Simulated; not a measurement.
Ru(C5H4NH2)2 (C₁₀H₁₂N₂Ru), 25 atoms. Hardware: 4 threads of Arm Neoverse V2 on a shared host.

In the def2 sets Ru takes a core potential; there is no spin–orbit coupling. Correlated methods freeze 12 core orbitals; core or outer-core shells of Ru are correlated, in sets that lack core-valence functions.

**Question.** How many basis functions does each of these runs have, and roughly what does it cost? PBE0-D4/def2-SVP, charge 1 doublet at the geometry of the charge 0 singlet, energy; r2SCAN-D4/def2-SVP, charge 0 triplet, energy, from earlier orbitals; PBE-D4/def2-SVP, charge 0 singlet, energy, from earlier orbitals; r2SCAN-D4/def2-TZVP, charge 0 singlet, energy, from earlier orbitals; LDA (SPW92)/def2-TZVP, charge 0 singlet, energy, from earlier orbitals; r2SCAN0-D4/def2-SVP, charge 0 triplet, energy, from earlier orbitals; PBE-D4/def2-SVP, charge 0 triplet, relaxation, 30 steps; RPA@PBE/def2-SVP, charge 0 singlet, energy, from earlier orbitals; r2SCAN-D4/def2-SVP, charge 1 doublet at the geometry of the charge 0 singlet, energy, from earlier orbitals; PBE0-D4/def2-SVP, charge 0 singlet, energy, from earlier orbitals; r2SCAN0-D4/def2-TZVP, charge 0 singlet, energy, from earlier orbitals; PBE-D4/def2-SVP, charge 0 triplet, energy, from earlier orbitals.

**Answer.** Other jobs shared the machine, so times can vary by a factor of up to 3. A dash marks memory too small to be measured apart from the calling script's.

```json
{"run": "PBE-D4/def2-SVP, charge 0 singlet, energy, from earlier orbitals", "functions": "259", "fitting or Cholesky vectors": "2919", "wall time": "7 s", "peak host memory (GiB)": "–"}
{"run": "LDA (SPW92)/def2-TZVP, charge 0 singlet, energy, from earlier orbitals", "functions": "484", "fitting or Cholesky vectors": "2992", "wall time": "8.5 s", "peak host memory (GiB)": "1.4"}
{"run": "PBE0-D4/def2-SVP, charge 0 singlet, energy, from earlier orbitals", "functions": "259", "fitting or Cholesky vectors": "2959", "wall time": "12 s", "peak host memory (GiB)": "1.5"}
{"run": "PBE-D4/def2-SVP, charge 0 triplet, energy, from earlier orbitals", "functions": "259", "fitting or Cholesky vectors": "2919", "wall time": "13 s", "peak host memory (GiB)": "–"}
{"run": "RPA@PBE/def2-SVP, charge 0 singlet, energy, from earlier orbitals", "functions": "259", "fitting or Cholesky vectors": "2700", "wall time": "22 s", "peak host memory (GiB)": "1.2"}
{"run": "r2SCAN-D4/def2-TZVP, charge 0 singlet, energy, from earlier orbitals", "functions": "484", "fitting or Cholesky vectors": "2992", "wall time": "27 s", "peak host memory (GiB)": "1.5"}
{"run": "r2SCAN-D4/def2-SVP, charge 0 triplet, energy, from earlier orbitals", "functions": "259", "fitting or Cholesky vectors": "2919", "wall time": "31 s", "peak host memory (GiB)": "–"}
{"run": "r2SCAN-D4/def2-SVP, charge 1 doublet at the geometry of the charge 0 singlet, energy, from earlier orbitals", "functions": "259", "fitting or Cholesky vectors": "2919", "wall time": "33 s", "peak host memory (GiB)": "–"}
{"run": "r2SCAN0-D4/def2-TZVP, charge 0 singlet, energy, from earlier orbitals", "functions": "484", "fitting or Cholesky vectors": "3016", "wall time": "41 s", "peak host memory (GiB)": "2.9"}
{"run": "r2SCAN0-D4/def2-SVP, charge 0 triplet, energy, from earlier orbitals", "functions": "259", "fitting or Cholesky vectors": "2959", "wall time": "63 s", "peak host memory (GiB)": "2"}
{"run": "PBE0-D4/def2-SVP, charge 1 doublet at the geometry of the charge 0 singlet, energy", "functions": "259", "fitting or Cholesky vectors": "2959", "wall time": "87 s", "peak host memory (GiB)": "2.8"}
{"run": "PBE-D4/def2-SVP, charge 0 triplet, relaxation, 30 steps", "functions": "259", "fitting or Cholesky vectors": "2919", "wall time": "4.6 min", "peak host memory (GiB)": "–"}
```
